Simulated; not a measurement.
C$_{4}$H$_{4}$F$_{6}$O, SMILES `FCC(F)C(F)(F)OC(F)F`. Charge 0, multiplicity 1.

```json
{"atom": "F1", "x (Å)": "-0.8960", "y (Å)": "2.3829", "z (Å)": "-1.6401"}
{"atom": "C2", "x (Å)": "-0.5256", "y (Å)": "1.6533", "z (Å)": "-0.5359"}
{"atom": "C3", "x (Å)": "-0.8145", "y (Å)": "0.1964", "z (Å)": "-0.7901"}
{"atom": "F4", "x (Å)": "0.0972", "y (Å)": "-0.3221", "z (Å)": "-1.6803"}
{"atom": "C5", "x (Å)": "-0.7509", "y (Å)": "-0.6388", "z (Å)": "0.4883"}
{"atom": "F6", "x (Å)": "-1.7382", "y (Å)": "-0.2489", "z (Å)": "1.3015"}
{"atom": "F7", "x (Å)": "-0.9575", "y (Å)": "-1.9338", "z (Å)": "0.1786"}
{"atom": "O8", "x (Å)": "0.4023", "y (Å)": "-0.5087", "z (Å)": "1.2240"}
{"atom": "C9", "x (Å)": "1.5752", "y (Å)": "-1.0415", "z (Å)": "0.7304"}
{"atom": "F10", "x (Å)": "2.3545", "y (Å)": "-0.0430", "z (Å)": "0.2810"}
{"atom": "F11", "x (Å)": "2.2083", "y (Å)": "-1.6104", "z (Å)": "1.7575"}
{"atom": "H12", "x (Å)": "0.5416", "y (Å)": "1.8016", "z (Å)": "-0.3575"}
{"atom": "H13", "x (Å)": "-1.0984", "y (Å)": "2.0046", "z (Å)": "0.3264"}
{"atom": "H14", "x (Å)": "-1.8146", "y (Å)": "0.0765", "z (Å)": "-1.2170"}
{"atom": "H15", "x (Å)": "1.4166", "y (Å)": "-1.7682", "z (Å)": "-0.0669"}
```

(1) What are the harmonic wavenumbers in cm⁻¹ at PBE0-D4/def2-TZVP (finite differences of forces, unscaled)? (Best estimate.)

(2) Is this a minimum?

(3) Give the ideal-gas thermochemistry at 298.15 K and 1 bar (rigid rotor, harmonic oscillator; point group C1, symmetry number 1).

## Answers

(1) The calculation gave: 48, 62, 85, 97, 162, 194, 235, 301, 347, 355, 434, 477, 522, 575, 592, 666, 730, 911, 933, 1085, 1127, 1128, 1138, 1148, 1167, 1181, 1247, 1277, 1296, 1334, 1381, 1390, 1434, 1443, 1487, 3079, 3097, 3141, 3150.

(2) Yes, all 39 modes are real.

(3) Zero-point energy 242.0 kJ/mol; H(298) − E = 271.9 kJ/mol; entropy 432.5 J/(mol·K), of which translation 173.8, rotation 127.3, vibration 131.5; G(298) − E = 142.9 kJ/mol. Modes under 100 cm⁻¹ are hindered rotations or soft bends, so the harmonic entropy is rough.

Wall-clock times of runs on this molecule (15 atoms): PBE0-D4/def2-TZVP relaxation, 36 s; PBE0-D4/def2-TZVP vibrational analysis, 3.7 min. They ran on one NVIDIA H100 GPU, with 5 threads of AMD EPYC 7R13. The hosts and some GPUs were shared, and the program was a development build.
